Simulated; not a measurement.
Mc, 115 electrons, occupied as [Rn] 5f14 6d10 7s2 7p3 (a chosen configuration; the ground configuration is not known). Method: scalar-relativistic Kohn-Sham, r2SCAN, spin-polarised, spherical densities, finite nucleus; open shells are filled with parallel spins first (spin-orbit coupling, left out, can overturn this in heavy ions); meta-GGA in the generalised Kohn-Sham scheme; Fermi nuclear charge, rms radius 6.1 fm (estimated from 0.836 A^(1/3) + 0.57 fm); computed with a radial shooting solver on a logarithmic mesh with Libxc functionals.

Radial electron density D(r) = 4 pi r^2 rho(r):

```
   r/bohr * D(r) (the largest magnitude, 243, reaches the edge; | marks zero)
0.0008282 |              *
 0.001141 |                    *
 0.001571 |                         *
 0.002163 |                                *
 0.002979 |                                     *
 0.004102 |                                         *
 0.005649 |                                         *
  0.00778 |                                     *
  0.01071 |                                  *
  0.01475 |                                    *
  0.02032 |                                              *
  0.02798 |                                                      *
  0.03853 |                                                 *
  0.05307 |                                          *
  0.07367 |                                                   *
   0.1014 |                                                   *
   0.1397 |                                     *
   0.1924 |                                          *
   0.2649 |                                *
   0.3649 |                 *
   0.5025 |                 *
    0.692 |           *
   0.9529 |     *
    1.312 |   *
    1.807 | *
    2.489 |*
    3.427 *
     4.72 *
      6.5 *
    8.951 *
```

D(r) has 5 maxima, at r = 0.00478, 0.0296, 0.0871, 0.203, 0.468 bohr, and minima at 0.0115, 0.0531, 0.148, 0.383 bohr, inside which lie 1.76, 10.48, 30.18, 62.64 electrons.

Timing: the run behind this took 0.43 s of wall time on one thread (processor not recorded).
